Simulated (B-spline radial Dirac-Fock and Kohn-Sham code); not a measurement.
Magnetic form factor of the 5d shell of Md²⁷⁺

System: mendelevium as Md²⁷⁺, configuration [Xe] 4f14 5d6.

Calculated with a radial finite-basis atomic code, using Dirac-Fock densities. ⟨j_K⟩ is the integral of the 5d radial density with the spherical Bessel function j_K(4πsr), s = sin θ/λ.

```tsv
s (Å⁻¹)	⟨j0⟩	⟨j2⟩	⟨j4⟩
0	1.0000	0.0000	0.0000
0.05	0.9913	0.0035	0.0000
0.1	0.9657	0.0136	0.0001
0.15	0.9242	0.0299	0.0003
0.2	0.8686	0.0513	0.0010
0.25	0.8011	0.0764	0.0023
0.3	0.7246	0.1039	0.0045
0.35	0.6419	0.1322	0.0079
0.4	0.5560	0.1597	0.0126
0.45	0.4698	0.1850	0.0188
0.5	0.3861	0.2067	0.0265
0.6	0.2348	0.2362	0.0459
0.7	0.1152	0.2440	0.0688
0.8	0.0327	0.2306	0.0923
0.9	-0.0139	0.2006	0.1129
1	-0.0311	0.1604	0.1277
1.1	-0.0273	0.1169	0.1349
1.2	-0.0113	0.0758	0.1339
1.4	0.0286	0.0157	0.1113
1.6	0.0531	-0.0091	0.0739
```

Radial moments of the shell: ⟨r²⟩ = 0.4724, ⟨r⁴⟩ = 0.3108, ⟨r⁶⟩ = 0.2611 in powers of bohr.
